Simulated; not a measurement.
`C[O][SnH]([OH])[Br]` → Br• + C• + 5 H• + 2 O• + Sn•  (atomization)

Computed with an electronic-structure code on PBE0-D4/def2-TZVP structures; ΔE is electronic, products minus reactants. CBS: MP2 limit from def2 TZ/QZ plus the TZ coupled-cluster correction, frozen cores. This one scheme is used for every species, atoms too. Functionals use def2-TZVPP. B3LYP here is the variant with VWN-RPA as its local correlation; programs differ in this. No spin–orbit coupling; open shells (•) take unrestricted orbitals. Spin–orbit coupling would lower the free atoms: a little for C, O; clearly for Br; strongly for Sn. Elements past krypton have def2 core potentials. For Br, Sn outer-core shells are correlated without core-valence functions, so the limit isn't a true one: a few kJ/mol of doubt a bond, and 10 to 20 or more in all where bonds break to atoms. Scalar relativity is left out up to krypton. Each species was taken in one conformer, which may not be the lowest.

```tsv
level	ΔE (kJ/mol)	difference from CCSD(T)/CBS
r2SCAN-D4	3328.0	-34.1
PBE0-D4	3293.1	-69.0
B3LYP-D4	3295.6	-66.5
B2PLYP	3268.7	-93.4
PBE	3357.6	-4.5
r2SCAN	3322.4	-39.7
PBE0	3273.4	-88.7
B3LYP	3258.5	-103.6
HF/def2-TZVPP	2268.7	-1093.4
MP2/def2-TZVPP	3301.5	-60.6
SCS-MP2/def2-TZVPP	3272.9	-89.2
HF/def2-QZVPP	2277.8	-1084.3
MP2/def2-QZVPP	3374.9	12.8
SCS-MP2/def2-QZVPP	3352.5	-9.6
HF/CBS(def2)	2279.2	-1082.9
CCSD/CBS(def2)	3298.5	-63.6
CCSD(T)/CBS	3362.1	0
```

Largest T1 diagnostic among the species: 0.012.

The D4 term adds +37.0 kJ/mol with B3LYP and +19.7 kJ/mol with PBE0; it sums over pairs of atoms, weighted by their polarisabilities, and B3LYP, whose exchange is more repulsive, gets the larger term. In def2-TZVPP, CCSD(T) changes the Hartree–Fock value by +971.2 kJ/mol (the triples alone add +63.6 kJ/mol) and MP2 changes it by +1032.8 kJ/mol; breaking electron pairs costs correlation energy, which Hartree–Fock lacks. From PBE to PBE0 (25 % exact exchange), in def2-TZVPP and without D4, ΔE moves by −84.2 kJ/mol: exact exchange takes away binding that semilocal exchange gives to molecules.

For atomizations the MP2-based limit and the directly extrapolated one differ by several kJ/mol either way, and by 10 to 25 for some Ge, Se and Sn compounds, so smaller differences from it don't rank the levels.

Wall times of runs on species here (10 atoms): CCSD(T)/def2-TZVPP single point, 5.5 s on one NVIDIA H100 GPU, with 2 threads; MP2/def2-QZVPP single point, 6.5 s on one NVIDIA H100 GPU, with 2 threads; PBE0-D4/def2-TZVPP single point, 7 s on 2 threads; r2SCAN-D4/def2-TZVPP single point, 8.5 s on 2 threads; B3LYP-D4/def2-TZVPP single point, 12 s on 2 threads; PBE0-D4/def2-TZVP relaxation, 50 s on one NVIDIA H100 GPU, with 2 threads. The processor was AMD EPYC 7R13. The hosts and some GPUs were shared, so the times are rough. The program was a development build.
